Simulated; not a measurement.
Complexes of Zr with 0 d electrons: PBE-D4/def2-TZVP single points on relaxed structures, gas phase. Core potentials for Zr, no spin–orbit coupling. Names give formal oxidation states. A dash marks a value that wasn't run or was left out as unsound. The structures are stationary points that may keep the symmetry of their start. Remarks come from the PBE and PBE0 runs and from stability tests at other levels; not every state was tested. HOMO above LUMO (over both spins in singlets and doublets, within one spin in higher multiplets; at PBE or PBE0), or a gap under 0.15 eV within one spin, warns that the state may not be the lowest or that an electron is smeared out.

```csv
species,atoms,state,geometry,HOMO (eV),LUMO (eV),gap (eV),vertical IE (eV),vertical triplet (eV),point group (within 0.1 Å),remarks
Zr(NH2)Cl3 (ZrNCl3H2),7,singlet,PBE-D4/def2-SVP,-7.01,-3.10,3.91,9.88,4.32,–,–
ZrH2Cl2,5,singlet,PBE-D4/def2-TZVP,-7.43,-3.69,3.75,10.46,3.51,C2v,–
ZrMeF3 (CH3F3Zr),8,singlet,PBE0-D4/def2-SVP,-7.05,-2.19,4.86,10.53,5.18,–,–
ZrCp(SMe)3 (C8H14S3Zr),26,singlet,PBE-D4/def2-SVP,-5.52,-2.44,3.08,7.68,3.04,–,"gap within one spin near zero at PBE or PBE0 (+1 doublet), gap within one spin near zero at PBE or PBE0 (triplet)"
cis-ZrF2(guanMe)2 (C10H24F2N6Zr),43,singlet,PBE-D4/def2-SVP,-4.83,-1.25,3.58,6.94,3.67,C2,–
ZrCp2Cl2 (C10H10Cl2Zr),23,singlet,PBE-D4/def2-SVP,-5.93,-2.67,3.25,–,–,–,–
(OH)2Zr(OSiH2)2O (ZrSi2O5H6),14,singlet,B3LYP-D4/def2-SVP,-6.82,-1.36,5.47,9.25,5.79,–,gap within one spin near zero at PBE or PBE0 (triplet)
ZrBrF3,5,singlet,PBE0-D4/def2-SVP,-7.95,-2.72,5.23,11.48,6.10,C3v,gap within one spin near zero at PBE or PBE0 (+1 doublet)
Zr(OH)2Cl2 (ZrCl2O2H2),7,singlet,r2SCAN-D4/def2-SVP,-7.52,-2.14,5.38,10.36,5.56,C2v,"gap within one spin near zero at PBE or PBE0 (+1 doublet), gap within one spin near zero at PBE or PBE0 (triplet)"
ZrCp2(ox) (C12H10O4Zr),27,singlet,PBE-D4/def2-SVP,-5.87,-3.29,2.58,8.32,2.96,–,"gap within one spin near zero at PBE or PBE0 (+1 doublet), gap within one spin near zero at PBE or PBE0 (triplet)"
```

The gap (eV) runs from 2.58 (ZrCp2(ox)) to 5.47 ((OH)2Zr(OSiH2)2O). The vertical IE (eV) runs from 6.94 (cis-ZrF2(guanMe)2) to 11.48 (ZrBrF3). The vertical triplet (eV) runs from 2.96 (ZrCp2(ox)) to 6.10 (ZrBrF3).

Run times: 51 of the runs behind this (inputs of 5 to 43 atoms) took 0.8 to 74 s of wall time each (median 8 s), on 2 to 4 threads of various AMD EPYC and Arm Neoverse processors, plus one NVIDIA H100 GPU for 18 of the runs. Among them: PBE-D4/def2-TZVP relaxation (5 atoms), 3.2 s on 4 threads; r2SCAN-D4/def2-SVP relaxation (7 atoms), 28 s on 4 threads. Launch command of the longest: `dft run in.yaml --threads 2 --pin off --events-out ev --progress --plain --max-ram 32768MiB --backend cuda --devices 0, --max-vram 18GiB`. Each time covers all that its run computed. The hosts and some GPUs were shared, so the times are rough. The program was a development build.
